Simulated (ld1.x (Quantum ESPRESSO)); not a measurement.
gold (Au): PAW pseudisation with PBEsol, scalar-relativistic reference atom.

ld1.x (Quantum ESPRESSO) 7.5 input, shortened:

```
&input
   title='Au', zed=79., rel=1, dft='PBESOL', iswitch=3,
   config='[Xe] 4f14 5d10 6s0.75 6p0.25'
 /
 &inputp
   pseudotype=3, lpaw=.true., tm=.true., lloc=-1, rcloc=1.45,
   nlcc=.false.,
   which_augfun='BESSEL', rmatch_augfun=1.05
 /
6
6S  1  0   0.75   0.00  1.55  2.00  0.0
6S  1  0   0.00   0.25  1.55  2.00  0.0
5P  2  1   6.00   0.00  1.40  1.95  0.0
6P  3  1   0.25   0.00  1.40  1.95  0.0
5D  3  2  10.00   0.00  1.45  2.05  0.0
5D  3  2   0.00   1.80  1.45  2.05  0.0
 &test
   configts(1)='5p6 5d10 6s0.75 6p0.25'
 /
```

All-electron outer shells of the reference configuration (PBEsol, scalar-relativistic, ld1.x):

```csv
shell,level (eV),outermost node (bohr),outermost maximum (bohr)
5s,-109.05,0.48,0.84
4f,-81.80,–,0.37
5p,-60.43,0.52,0.96
5d,-7.50,0.56,1.21
6s,-6.26,1.11,2.29
6p,-1.04,1.32,3.51
```

What the tests gave:

```
Ghost test                                : ghost state, extra bound levels that the all-electron valence spectrum of the same l lacks: s at -143.9 eV (p, d not tested); a true bound ghost makes a file unfit for plane-wave use (spherical-Bessel basis up to 400 Ry, 20 bohr box)
Configuration tests                       : test run stopped at test 4 of 7 (negative rho)
Lowest eigenvalue of the overlap operator : -1.09 (d channel); it is negative, so in a basis up to 400 Ry S is not positive definite and the file is unfit for use
```

Note: ghost state, extra bound levels that the all-electron valence spectrum of the same l lacks: s at -143.9 eV (p, d not tested). A true bound ghost makes a file unfit for plane-wave use. Its overlap operator is not positive definite in a basis up to 400 Ry (lowest eigenvalue p -0.24, d -1.09), so the file is unfit for use: the generalised eigenproblem breaks down once the basis is large enough, and its test numbers describe a broken file.

Generation and tests took about 3 s on one core of a shared server CPU.
